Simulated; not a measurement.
A set of 12 reactions (substitution), with CCSD(T)/CBS values in kJ/mol:

```
                                                                        reaction     ΔE
                           `SC[SiH2]SS` + `O[SiH2]S` → `SCO[SiH2]S` + `[SiH3]SS`   79.6
                        `[CH3][GaH][BH]CO` + `NCS` → `NCSCO` + `[BH2][GaH][CH3]`   36.6
            `CC1(Cl)CB1F` + `[F][Ga]([F])[SH]` → `C[S][Ga]([F])[F]` + `FB1CC1Cl`   28.7
                          `C[S][Sn][Cl]` + `NC(N)O` → `COC(N)N` + `[SH][Sn][Cl]`   28.3
`CC(C)[SiH]` + `[OH][In]([OH])[O][SiH3]` → `C[O][In]([OH])[O][SiH3]` + `CC[SiH]`   60.5
                                      `C/C=C(/C)F` + CH₃OH → `C/C=C(\F)OC` + CH₄   14.1
                `[CH3][GeH2][CH]=O` + `O[SiH2]S` → `O=CS[SiH2]O` + `[CH3][GeH3]`  -31.9
       `C[O][Al]([NH2])[NH2]` + `[Na][SH]` → `C[S][Na]` + `[NH2][Al]([NH2])[OH]`  -22.7
                                     `NC1O[SiH2]O1` + H–F → `FC1O[SiH2]O1` + NH₃    3.7
                   `CC(C)CC(C)(C)C` + `BN[SiH2]O` → `BN[SiH2]OC` + `CCCC(C)(C)C`   55.8
                          `[InH2][CH]1C[SiH2]1` + H–F → `FC1C[SiH2]1` + `[InH3]`  118.5
                                          `CCCCCCCO` + CH₃OH → `COCCO` + `CCCCC`   20.7
```

Isolated molecules relaxed with PBE0-D4/def2-TZVP; ΔE leaves out vibrations. CBS: MP2 limit from def2 TZ/QZ plus the TZ coupled-cluster correction, frozen cores. This one scheme is used for every species. Double bonds are as drawn, so ΔE can hold a change between cis and trans. Functionals use def2-TZVPP. B3LYP here is the variant with VWN-RPA as its local correlation; programs differ in this. def2 core potentials past Kr. For Ga, Ge, In, Na, Sn outer-core shells are correlated without core-valence functions, which leaves a few kJ/mol of doubt a bond. Scalar relativity is left out up to krypton. One conformer a species, not always the lowest. Close contacts that the SMILES don't draw, and that count in the energies: O···Ga 2.46 Å in `[CH3][GaH][BH]CO`.

**Question.** Give the mean, mean absolute and largest difference (level minus CCSD(T)/CBS, kJ/mol) for: PBE-D4, r2SCAN-D4, PBE0-D4, B3LYP-D4, ωB97X-V, B2PLYP, PBE, r2SCAN, B3LYP, HF/def2-TZVPP, SCS-MP2/def2-TZVPP, CCSD/def2-TZVPP, SCS-MP2/def2-QZVPP, CCSD/CBS(def2). (An estimate is asked.)

**Answer.** The program gave:
```
             level   mean  mean absolute  largest
            PBE-D4   -6.3            7.8    -26.3
         r2SCAN-D4   -6.5            8.3    -26.8
           PBE0-D4   -4.2            5.8    -22.0
          B3LYP-D4   -8.3            9.5    -30.8
           ωB97X-V   -7.0            8.3    -33.0
            B2PLYP   -6.3            7.0    -22.6
               PBE   -7.8            8.8    -32.4
            r2SCAN   -7.0            8.7    -28.3
             B3LYP  -10.7           11.9    -41.0
     HF/def2-TZVPP  -13.3           17.9    -49.0
SCS-MP2/def2-TZVPP   -1.5            2.4     -4.3
   CCSD/def2-TZVPP   -2.4            5.7    -13.4
SCS-MP2/def2-QZVPP   -0.4            1.0     -2.6
    CCSD/CBS(def2)   -0.7            2.5     -5.3
```

The largest T1 diagnostic in the set is 0.016, for `[OH][In]([OH])[O][SiH3]` (customary mark 0.02).

CCSD(T)/CBS is a level of theory with its own doubt, and the functionals carry their triple-zeta basis error, so these figures describe this set and don't rank the functionals.

Wall-clock times of runs on species here (2 to 26 atoms): PBE-D4/def2-TZVPP single point (45 runs), 0.2 to 9 s each on 2 to 6 threads, plus one NVIDIA H100 GPU for 5 of the runs; B3LYP-D4/def2-TZVPP single point (45 runs), 0.25 to 18 s each on 2 to 6 threads, plus one NVIDIA H100 GPU for 5 of the runs; wB97X-V/def2-TZVPP single point (45 runs), 0.4 to 27 s each on 2 to 6 threads, plus one NVIDIA H100 GPU for 5 of the runs; CCSD(T)/def2-QZVPP single point (9 runs), 0.75 to 87 s each on 2 threads, plus one NVIDIA H100 GPU for 3 of the runs; PBE0-D4/def2-TZVP relaxation (45 runs), 0.76 s to 2.9 min each on 2 to 6 threads, plus one NVIDIA H100 GPU for 7 of the runs; PBE0-D4/def2-TZVP vibrational analysis (27 runs), 1.2 s to 3.9 min each on 2 to 4 threads. They ran on various AMD EPYC, Arm Neoverse and Intel Xeon processors (where recorded). Some hosts and some GPUs were shared with other jobs. The program was a development build.
